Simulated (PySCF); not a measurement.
A mixed set of molecules.

All values: CAM-B3LYP/def2-SVPD (PySCF) at PBE0-D3(BJ)/def2-SVP geometries, gas phase, one conformer each. Core orbitals are frozen in the response; Δα² is half the sum of the squared differences of the principal polarisabilities.

Question: Rank by HOMO energy, highest first.
A. `NBNC=O`
B. `CS/C=C\F`
C. `C=C[BH2-][NH3+]`
D. `C=C(F)SC`
E. `C[C@@H]1S[C@@H]1F`

Answer: B (-7.49 eV), D (-7.98 eV), C (-8.16 eV), E (-8.41 eV), A (-9.25 eV).

Question: Rank by vertical ionisation energy (ΔSCF), lowest first.
A. `[NH3+][BH2-]C=C`
B. `F[C@@H]1C[C@@H]1S`
C. `C=C(F)SC`
D. `NBNC=O`
E. `CS/C=C\F`

Answer: E (8.40 eV), C (8.88 eV), A (9.09 eV), B (9.42 eV), D (10.16 eV).

Question: Rank by polarisability anisotropy Δα, highest first.
A. `[CH2:1]=[C:2]([F:3])[S:4][CH3:5]` with C1–C2–S4–C5 -142°
B. `[CH2:1]=[CH:2][BH2-:3][NH3+:4]` with C1–C2–B3–N4 -112°
C. `[CH3:1][S:2]/[CH:3]=[CH:4]\[F:5]` with C1–S2–C3–C4 2°
D. `[F:1][C@@H:2]1[CH2:3][C@@H:4]1[SH:5]` with C3–C4–S5–H -133°

Answer: A (4.87 Å³), C (4.05 Å³), B (2.94 Å³), D (2.10 Å³).

All values together:

| SMILES | formula | μ (D) | HOMO (eV) | LUMO (eV) | α (Å³) | Δα (Å³) | electrons | α per electron (Å³) | ΔSCF removal energy (eV) |
| --- | --- | --- | --- | --- | --- | --- | --- | --- | --- |
| C=C(F)SC | C3H5FS | 1.10 | -7.98 | 0.76 | 9.03 | 4.87 | 48 | 0.188 | 8.88 |
| C=C[BH2-][NH3+] | C2H8BN | 5.28 | -8.16 | 0.37 | 8.22 | 2.94 | 32 | 0.257 | 9.09 |
| CC(C)(C)[SiH2]CN | C5H15NSi | 1.21 | -8.29 | 1.17 | 14.58 | 2.04 | 66 | 0.221 | 9.05 |
| NBNC=O | CH5BN2O | 2.28 | -9.25 | 0.69 | 6.97 | 3.15 | 38 | 0.183 | 10.16 |
| CS/C=C\F | C3H5FS | 0.31 | -7.49 | 1.09 | 8.90 | 4.05 | 48 | 0.185 | 8.40 |
| C[C@@H]1S[C@@H]1F | C3H5FS | 2.13 | -8.41 | 0.81 | 8.38 | 2.10 | 48 | 0.175 | 9.39 |
| FC[C@H]1CS1 | C3H5FS | 0.41 | -8.31 | 0.74 | 8.30 | 2.11 | 48 | 0.173 | 9.32 |
| F[C@@H]1C[C@@H]1S | C3H5FS | 2.24 | -8.37 | 1.04 | 8.26 | 2.10 | 48 | 0.172 | 9.42 |

Conformers: `[CH2:1]=[C:2]([F:3])[S:4][CH3:5]` with C1–C2–S4–C5 -142°; `[CH2:1]=[CH:2][BH2-:3][NH3+:4]` with C1–C2–B3–N4 -112°; `[CH3:1][C:2]([CH3:3])([CH3:4])[SiH2:5][CH2:6][NH2:7]` with C2–Si5–C6–N7 -55°, Si5–C6–N7–H 179° and -63°; `[NH2:1][BH:2][NH:3][CH:4]=[O:5]` with N1–B2–N3–C4 0°, B2–N3–C4–O5 0°; `[CH3:1][S:2]/[CH:3]=[CH:4]\[F:5]` with C1–S2–C3–C4 2°; `[F:1][CH2:2][C@H:3]1[CH2:4][S:5]1` with F1–C2–C3–C4 83°; `[F:1][C@@H:2]1[CH2:3][C@@H:4]1[SH:5]` with C3–C4–S5–H -133°.

By how much does the ΔSCF value exceed −ε(HOMO) over the species that have both?

By 0.76 to 1.05 eV, 0.93 eV on average, over 8 species.

Cost: 8 timed runs behind this (TDDFT CAM-B3LYP/def2-SVPD; inputs of 10 to 22 atoms) took 27 s to 8.3 min of wall time each (median 29 s), on one thread of Arm Neoverse N1 (where recorded). Some hosts were shared with other jobs.
